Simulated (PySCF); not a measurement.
Do core-level shifts follow atomic charges?

Species: C6H5NO2.
Structure used (PBE0-D3(BJ)/def2-SVP), in Å, numbered top down from 1:
```
atom  x, y, z in Å
O1     2.2241   -1.2755    0.8964
C2     1.5294   -1.8512    0.1170
O3     0.3925   -1.4078   -0.4474
C4    -0.1849   -0.1835   -0.2144
C5    -1.3549    0.0550   -0.9351
C6    -2.0024    1.2715   -0.7515
N7    -1.5687    2.2219    0.0740
C8    -0.4526    1.9755    0.7503
C9     0.2907    0.7967    0.6560
H10    1.7201   -2.8708   -0.2749
H11   -1.7368   -0.7044   -1.6191
H12   -2.9236    1.4845   -1.3056
H13   -0.1057    2.7660    1.4257
H14    1.1986    0.6535    1.2355
```

Binding energies: delta-SCF UKS SCAN, pcX-2 on the ionised atom, pcseg-1 elsewhere, spin-free X2C in PySCF 2.14.0. Charges: PBE0/pcSseg-1 ground-state density, for the ionised atom.

```tsv
atom	environment	C 1s (eV)	Mulliken (e)	IAO (e)	Hirshfeld (e)	ESP (e)
C5	aromatic CH carbon	290.79	-0.204	-0.200	-0.068	-0.915
C6	aromatic CH next to a ring nitrogen	291.51	+0.159	-0.005	+0.019	+0.609
C4	aromatic carbon bearing oxygen	292.93	+0.240	+0.204	+0.083	+1.058
C2	ester carbonyl carbon	295.08	+0.441	+0.406	+0.193	+0.594
```

Problem. Give the correlation coefficient and slope of binding energy on charge for each scheme.

Solution. Hirshfeld: r = 0.98, slope 16.9 eV per e; IAO: r = 0.98, slope 7.0 eV per e; Mulliken: r = 0.90, slope 6.3 eV per e; ESP: r = 0.58, slope 1.3 eV per e. On 4 points no scheme stands out.

Problem. The point-charge model writes a binding energy as kq + V + constant, with V the potential of the other atoms' charges at the site. What does it give with the ESP charges?

Solution. V = Σ 14.40 eV Å × q/r over all other atoms: +13.62 eV at C5, -10.07 eV at C6, -15.13 eV at C4, -7.91 eV at C2. Fitting binding energy − V to q gives k = 16.0 eV per e and leaves an rms residual of 0.87 eV, against 1.33 eV for the fit on q alone. The model has no term for differences in relaxation between sites.

The unrestricted hole states depart most from a pure doublet (⟨S²⟩ = 0.75; over 0.85 named) for C 1s of C4 (0.85) and C 1s of C2 (0.95), which makes these values less certain. Geometry: PBE0-D3(BJ)/def2-SVP, one conformer, isolated molecule.

Timing: of two timed runs behind this (inputs of 14 atoms), the shorter needed 21 s of wall time and the longer 2.7 min, on one thread (processor not recorded). Of these: PBE0/pcSseg-1 NMR shielding, 21 s.
